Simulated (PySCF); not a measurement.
C₅H₁₅OSi₂, charge +1, singlet, at a GFN2-xTB geometry (a state made from the parent by changing its charge); PW6B95/STO-3G (PySCF).

The PySCF input:
```python
from pyscf import gto, scf, dft

mol = gto.Mole()
mol.atom = '''
    C     2.459563    1.924995    0.027060
    Si    1.752263    0.189164    0.149212
    C     2.771576   -1.363566    0.428247
    O     0.212559    0.029389    0.014130
    Si   -1.532947   -0.166308   -0.132547
    C    -1.878905    0.616340   -1.822671
    C    -1.751241   -2.046228   -0.043019
    C    -2.163668    0.803264    1.367604
    H     1.778177    2.596102   -0.496236
    H     3.413153    1.935126   -0.498351
    H     2.639068    2.347914    1.014946
    H     3.377455   -1.601641   -0.445143
    H     2.136316   -2.225184    0.634833
    H     3.460194   -1.245296    1.263583
    H    -1.323134    0.125475   -2.617537
    H    -1.620548    1.671937   -1.842892
    H    -2.932573    0.538919   -2.072135
    H    -1.398556   -2.451220    0.902252
    H    -2.798817   -2.315804   -0.135756
    H    -1.216893   -2.555123   -0.841434
    H    -3.247230    0.764924    1.420562
    H    -1.781338    0.398358    2.301114
    H    -1.880108    1.851586    1.322513
'''
mol.basis = 'sto-3g'
mol.charge = 1
mol.spin = 0
mol.verbose = 4
mol.build()

mf = dft.RKS(mol)
mf.xc = 'pw6b95'
mf.kernel()
mf.analyze()
```

It wrote (shortened):

```
PySCF version 2.14.0

[INPUT] verbose = 4
[INPUT] num. atoms = 23
[INPUT] num. electrons = 80
[INPUT] charge = 1
[INPUT] spin (= nelec alpha-beta = 2S) = 0
[INPUT] symmetry False subgroup None
[INPUT] Mole.unit = angstrom
[INPUT] Symbol           X                Y                Z      unit          X                Y                Z       unit  Magmom
[...]
nuclear repulsion = 549.685629816119
number of shells = 43
number of NR pGTOs = 189
number of NR cGTOs = 63
basis = sto-3g
ecp = {}

******** <class 'pyscf.dft.rks.RKS'> ********
method = RKS
initial guess = minao
damping factor = 0
level_shift factor = 0
DIIS = <class 'pyscf.scf.diis.CDIIS'>
diis_start_cycle = 1
diis_space = 8
diis_damp = 0
SCF conv_tol = 1e-09
SCF conv_tol_grad = None
SCF max_cycles = 50
direct_scf = True
direct_scf_tol = 1e-13
XC library pyscf.dft.libxc version 7.1.2
    S. Lehtola, C. Steigemann, M. J. T. Oliveira, and M. A. L. Marques,  SoftwareX 7, 1–5 (2018)
XC functionals = pw6b95
    Y. Zhao and D. G. Truhlar,  J. Phys. Chem. A 109, 5656 (2005)
radial grids:
    Treutler-Ahlrichs [JCP 102, 346 (1995); DOI:10.1063/1.469408] (M4) radial grids

becke partition: Becke, JCP 88, 2547 (1988); DOI:10.1063/1.454033
pruning grids: <function nwchem_prune>
grids dens level: 3
symmetrized grids: False
atomic radii adjust function: <function treutler_atomic_radii_adjust>
small_rho_cutoff = 0
Set gradient conv threshold to 3.16228e-05
Initial guess from minao.
tot grids = 270152
init E= -844.697655767302
[...]
cycle= 1 E= -844.268243688256  delta_E= 0.429  |g|= 0.719  |ddm|= 5.51
[...]
cycle= 2 E= -843.529463053005  delta_E= 0.739  |g|= 1.82  |ddm|=    3
[...]
cycle= 3 E= -844.463486472704  delta_E= -0.934  |g|= 0.177  |ddm|=  2.1
[...]
cycle= 4 E= -844.472842151445  delta_E= -0.00936  |g|= 0.0533  |ddm|= 0.298
[...]
cycle= 5 E= -844.473680427519  delta_E= -0.000838  |g|= 0.00708  |ddm|= 0.0616
[...]
cycle= 6 E= -844.473697372524  delta_E= -1.69e-05  |g|= 0.00141  |ddm|= 0.00947
[...]
cycle= 7 E= -844.473697985442  delta_E= -6.13e-07  |g|= 9.75e-05  |ddm|= 0.00193
[...]
cycle= 8 E= -844.47369798815  delta_E= -2.71e-09  |g|= 4.33e-05  |ddm|= 0.000202
[...]
cycle= 9 E= -844.473697988755  delta_E= -6.04e-10  |g|= 4.56e-06  |ddm|= 6.45e-05
[...]
Extra cycle  E= -844.473697988754  delta_E= 4.55e-13  |g|= 3.76e-06  |ddm|= 1.28e-05
converged SCF energy = -844.473697988754
**** SCF Summaries ****
Total Energy =                        -844.473697988754111
Nuclear Repulsion Energy =             549.685629816118990
One-electron Energy =                -2243.183172334487608
Two-electron Energy =                  849.023844529614394
Two-electron Coulomb Energy =          932.982784975755635
DFT Exchange-Correlation Energy =      -83.958940446141213
HOMO-LUMO gap [eV] =                     6.785938846928938
**** MO energy ****
[...]
 ** Mulliken pop on meta-lowdin orthogonal AOs  **
 ** Mulliken pop  **
 ** Mulliken atomic charges  **
charge of    0C =     -0.27793
charge of    1Si =      0.86298
charge of    2C =     -0.27795
charge of    3O =     -0.31090
charge of    4Si =      0.79853
charge of    5C =     -0.29510
charge of    6C =     -0.29731
charge of    7C =     -0.29481
charge of    8H =      0.08210
charge of    9H =      0.08625
charge of   10H =      0.08708
charge of   11H =      0.08710
charge of   12H =      0.08175
charge of   13H =      0.08677
charge of   14H =      0.06108
charge of   15H =      0.06176
charge of   16H =      0.07172
charge of   17H =      0.06058
charge of   18H =      0.07057
charge of   19H =      0.06065
charge of   20H =      0.07193
charge of   21H =      0.06124
charge of   22H =      0.06191

WARN: System has nonzero charge 1; the dipole moment is origin-dependent.
Location of origin: [0. 0. 0.]

Dipole moment(X, Y, Z, Debye):  3.57957,  0.42502,  0.32066
```
